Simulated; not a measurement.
Values are calculated unless marked as measured or tabulated.
All-electron atom: Rn II in [Hg] 6p5. Code: a radial shooting solver on a logarithmic mesh with Libxc functionals. Model: Dirac Kohn-Sham, SOGGA, spin-unpolarised, spherical densities, finite nucleus; open shells are shared between the two j in proportion to 2j + 1; Fermi nuclear charge, rms radius 5.6915 fm.

Unscreened Slater integrals over Kohn-Sham orbitals (hartree). Large and small components are both included. Empty in this configuration: 7s1/2.

integral,value
"F0(6p3/2,6p3/2)",0.37098
"F2(6p3/2,6p3/2)",0.20140
"F0(6p3/2,6p1/2)",0.39252
"G2(6p3/2,6p1/2)",0.20465
"F0(6p3/2,6s1/2)",0.41522
"G1(6p3/2,6s1/2)",0.24347
"F0(6p3/2,5d5/2)",0.45884
"F2(6p3/2,5d5/2)",0.14127
"G1(6p3/2,5d5/2)",0.045368
"G3(6p3/2,5d5/2)",0.041169
"F0(6p3/2,7s1/2)",0.22540
"G1(6p3/2,7s1/2)",0.029692
"F0(6p1/2,6p1/2)",0.41985
"F0(6p1/2,6s1/2)",0.44972
"G1(6p1/2,6s1/2)",0.30256
"F0(6p1/2,5d5/2)",0.51084
"G3(6p1/2,5d5/2)",0.064205
"F0(6p1/2,7s1/2)",0.22905
"G1(6p1/2,7s1/2)",0.018820
"F0(6s1/2,6s1/2)",0.48894
"F0(6s1/2,5d5/2)",0.57774
"G2(6s1/2,5d5/2)",0.11335
"F0(6s1/2,7s1/2)",0.23292
"G0(6s1/2,7s1/2)",0.010252
"F0(5d5/2,5d5/2)",0.82538
"F2(5d5/2,5d5/2)",0.43523
"F4(5d5/2,5d5/2)",0.29350
"F0(5d5/2,7s1/2)",0.24233
"G2(5d5/2,7s1/2)",0.0095104
"F0(7s1/2,7s1/2)",0.18563

The run behind this took 0.18 s (wall time) on one thread (processor not recorded).
